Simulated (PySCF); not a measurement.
SMILES C[AsH]BCC=C, C4H10AsB

Geometry:
```tsv
atom	x (Å)	y (Å)	z (Å)
C1	3.062	0.369	0.529
C2	2.075	-0.012	-0.262
C3	0.625	0.197	0.030
B4	-0.205	-1.121	0.286
As5	-2.018	-1.034	1.120
C6	-2.686	0.653	0.308
H7	4.094	0.176	0.291
H8	2.878	0.892	1.455
H9	2.292	-0.539	-1.183
H10	0.519	0.891	0.872
H11	0.167	0.702	-0.831
H12	0.284	-2.161	0.046
H13	-2.647	-1.949	0.101
H14	-3.763	0.737	0.448
H15	-2.216	1.501	0.805
H16	-2.469	0.706	-0.757
```

Method: PySCF 2.14.0, GIAO B97-2/pcSseg-1 magnetisability, rotational g tensor and spin-rotation constants, non-relativistic, gas phase. Geometry: GFN2-xTB.

The calculation is non-relativistic, which matters for the atoms heavier than Zn.

(1) Give the nuclear spin-rotation constants along the inertial axes (H = +C I·J) beside the isotropic shieldings.

(2) How do the rotational constants and the g tensor change when H7, H8, H9, H10, H11, H12, H13, H14, H15, H16 are replaced by deuterium?

Results:

(1) Rotational constants 5.8651, 0.8663, 0.8043 GHz. A star marks the isotopologue with that one atom substituted, in its own axes.
```tsv
atom	isotope	Caa (kHz)	Cbb (kHz)	Ccc (kHz)	mean (kHz)	σ (ppm)
B4	11B	2.671	0.422	0.206	1.100	-1.5
As5	75As	7.499	1.129	1.128	3.252	1607.9
H7	1H	0.364	-0.083	-0.076	0.068	26.7
H8	1H	-0.529	-0.099	0.061	-0.189	26.7
H9	1H	-0.454	-0.093	0.066	-0.161	25.3
H10	1H	-0.627	-0.078	0.021	-0.228	28.9
H11	1H	-0.622	0.000	-0.060	-0.228	29.2
H12	1H	-0.408	0.066	-0.034	-0.126	22.3
H13	1H	-0.389	-0.091	0.004	-0.159	28.2
H14	1H	0.036	-0.088	-0.089	-0.047	30.8
H15	1H	-0.504	-0.068	-0.032	-0.202	30.7
H16	1H	-0.500	-0.082	-0.015	-0.199	30.4
C1	13C*	2.051	0.144	0.281	0.825	70.8
C2	13C*	2.313	0.150	0.347	0.937	42.2
C3	13C*	1.004	0.173	0.135	0.438	144.3
C6	13C*	0.618	0.109	0.099	0.275	183.8
```
For the geometry as given, no vibrational averaging.

(2) Constants 4.4222, 0.7650, 0.7089 GHz; g -0.0391, -0.0049, -0.0063, against -0.0516, -0.0052, -0.0073 before.

Run time: the PySCF run behind this (16 atoms in its input) took 49 s (wall time) on one thread of Arm Neoverse N1, with a peak memory of 0.94 GiB. The host was shared with other jobs.
